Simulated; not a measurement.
The numbers below are computed, except where a source is named.
Pa38+, 53 electrons, occupied as [Kr] 4d10 4f7.

Level of theory: Dirac Kohn-Sham, relativistic LDA (MacDonald-Vosko exchange, VWN5 correlation), spin-unpolarised, spherical densities, finite nucleus; open shells fill j = l - 1/2 first; Fermi nuclear charge, rms radius 5.6995 fm (a radial shooting solver on a logarithmic mesh with Libxc functionals).

Energy parts (hartree):
| part | energy |
|---|---|
| total | -26401.5836 |
| kinetic | 32099.8311 |
| electron-nucleus | -65071.7489 |
| Hartree | 6901.6734 |
| exchange-correlation | -331.3392 |

Orbitals (lengths in bohr, moments of r in powers of bohr; <r^-3> diverges for s and p1/2; r(90%) holds 90 % of the orbital's charge):
[
 {"orbital": "1s1/2", "occ.": "2", "eigenvalue (hartree)": "-4160.030", "r(90%)": "0.0258", "<r^-3>": "-", "<r^4>": "2.119e-07", "<r>": "0.01395"},
 {"orbital": "2s1/2", "occ.": "2", "eigenvalue (hartree)": "-817.4197", "r(90%)": "0.0913", "<r^-3>": "-", "<r^4>": "0.00002885", "<r>": "0.05776"},
 {"orbital": "2p1/2", "occ.": "2", "eigenvalue (hartree)": "-790.9408", "r(90%)": "0.0791", "<r^-3>": "-", "<r^4>": "0.00001652", "<r>": "0.04683"},
 {"orbital": "2p3/2", "occ.": "4", "eigenvalue (hartree)": "-659.7235", "r(90%)": "0.0924", "<r^-3>": "33610", "<r^4>": "0.00003046", "<r>": "0.05685"},
 {"orbital": "3s1/2", "occ.": "2", "eigenvalue (hartree)": "-244.3715", "r(90%)": "0.221", "<r^-3>": "-", "<r^4>": "0.001009", "<r>": "0.1498"},
 {"orbital": "3p1/2", "occ.": "2", "eigenvalue (hartree)": "-232.2100", "r(90%)": "0.213", "<r^-3>": "-", "<r^4>": "0.0008539", "<r>": "0.1406"},
 {"orbital": "3p3/2", "occ.": "4", "eigenvalue (hartree)": "-201.7929", "r(90%)": "0.237", "<r^-3>": "8381", "<r^4>": "0.001325", "<r>": "0.1584"},
 {"orbital": "3d3/2", "occ.": "4", "eigenvalue (hartree)": "-182.2557", "r(90%)": "0.212", "<r^-3>": "1493", "<r^4>": "0.0008347", "<r>": "0.1365"},
 {"orbital": "3d5/2", "occ.": "6", "eigenvalue (hartree)": "-175.9931", "r(90%)": "0.219", "<r^-3>": "1159", "<r^4>": "0.0009470", "<r>": "0.1418"},
 {"orbital": "4s1/2", "occ.": "2", "eigenvalue (hartree)": "-96.86617", "r(90%)": "0.451", "<r^-3>": "-", "<r^4>": "0.01793", "<r>": "0.3160"},
 {"orbital": "4p1/2", "occ.": "2", "eigenvalue (hartree)": "-91.36711", "r(90%)": "0.451", "<r^-3>": "-", "<r^4>": "0.01781", "<r>": "0.3127"},
 {"orbital": "4p3/2", "occ.": "4", "eigenvalue (hartree)": "-82.64587", "r(90%)": "0.493", "<r^-3>": "2460", "<r^4>": "0.02548", "<r>": "0.3435"},
 {"orbital": "4d3/2", "occ.": "4", "eigenvalue (hartree)": "-73.83832", "r(90%)": "0.491", "<r^-3>": "423.3", "<r^4>": "0.02456", "<r>": "0.3345"},
 {"orbital": "4d5/2", "occ.": "6", "eigenvalue (hartree)": "-72.12685", "r(90%)": "0.503", "<r^-3>": "322.5", "<r^4>": "0.02699", "<r>": "0.3432"},
 {"orbital": "4f5/2", "occ.": "6", "eigenvalue (hartree)": "-60.90518", "r(90%)": "0.481", "<r^-3>": "84.50", "<r^4>": "0.02188", "<r>": "0.3186"},
 {"orbital": "4f7/2", "occ.": "1", "eigenvalue (hartree)": "-60.41452", "r(90%)": "0.485", "<r^-3>": "79.67", "<r^4>": "0.02278", "<r>": "0.3224"}
]

The highest occupied level is 4f7/2 at -1644.0 eV. The density falls to 0.001 e/bohr^3 at r = 1.01 bohr. Summed over all electrons, <r^2> = 3.593 bohr^2, which gives a Langevin (diamagnetic) susceptibility term of -2.85 x 10^-6 cm^3/mol. The electron density at the nucleus is 5.613e+06 e/bohr^3.

The calculation behind this needed 0.1 s on one thread (processor not recorded).
